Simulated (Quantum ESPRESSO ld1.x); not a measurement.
The numbers below are computed, except where a source is named.
Species: Po50+. Configuration: [Ar] 3d10 4s2 4p4. Code: ld1.x of Quantum ESPRESSO 7.5. Model: Dirac Kohn-Sham, BLYP, spin-unpolarised, spherical densities, point nucleus; open shells are shared between the two j in proportion to 2j + 1.

Unscreened Slater integrals over Kohn-Sham orbitals (eV). Large and small components are both included.

| integral | value |
|---|---|
| F0(4p3/2,4p3/2) | 69.911 |
| F2(4p3/2,4p3/2) | 36.094 |
| F0(4p3/2,4p1/2) | 72.157 |
| G2(4p3/2,4p1/2) | 35.929 |
| F0(4p3/2,4s1/2) | 71.643 |
| G1(4p3/2,4s1/2) | 47.529 |
| F0(4p3/2,3d5/2) | 88.603 |
| F2(4p3/2,3d5/2) | 25.860 |
| G1(4p3/2,3d5/2) | 8.2712 |
| G3(4p3/2,3d5/2) | 8.4277 |
| F0(4p3/2,3d3/2) | 89.145 |
| F2(4p3/2,3d3/2) | 25.354 |
| G1(4p3/2,3d3/2) | 8.2472 |
| G3(4p3/2,3d3/2) | 8.2568 |
| F0(4p1/2,4p1/2) | 74.776 |
| F0(4p1/2,4s1/2) | 74.149 |
| G1(4p1/2,4s1/2) | 49.122 |
| F0(4p1/2,3d5/2) | 93.542 |
| G3(4p1/2,3d5/2) | 9.3253 |
| F0(4p1/2,3d3/2) | 94.149 |
| G1(4p1/2,3d3/2) | 9.1746 |
| F0(4s1/2,4s1/2) | 73.608 |
| F0(4s1/2,3d5/2) | 91.976 |
| G2(4s1/2,3d5/2) | 8.8973 |
| F0(4s1/2,3d3/2) | 92.522 |
| G2(4s1/2,3d3/2) | 8.7510 |
| F0(3d5/2,3d5/2) | 160.78 |
| F2(3d5/2,3d5/2) | 82.604 |
| F4(3d5/2,3d5/2) | 53.307 |
| F0(3d5/2,3d3/2) | 163.25 |
| F2(3d5/2,3d3/2) | 83.363 |
| G2(3d5/2,3d3/2) | 81.343 |
| G4(3d5/2,3d3/2) | 52.463 |
| F0(3d3/2,3d3/2) | 165.88 |
| F2(3d3/2,3d3/2) | 84.315 |

The calculation behind this took 1.1 s of wall time on one thread (processor not recorded).
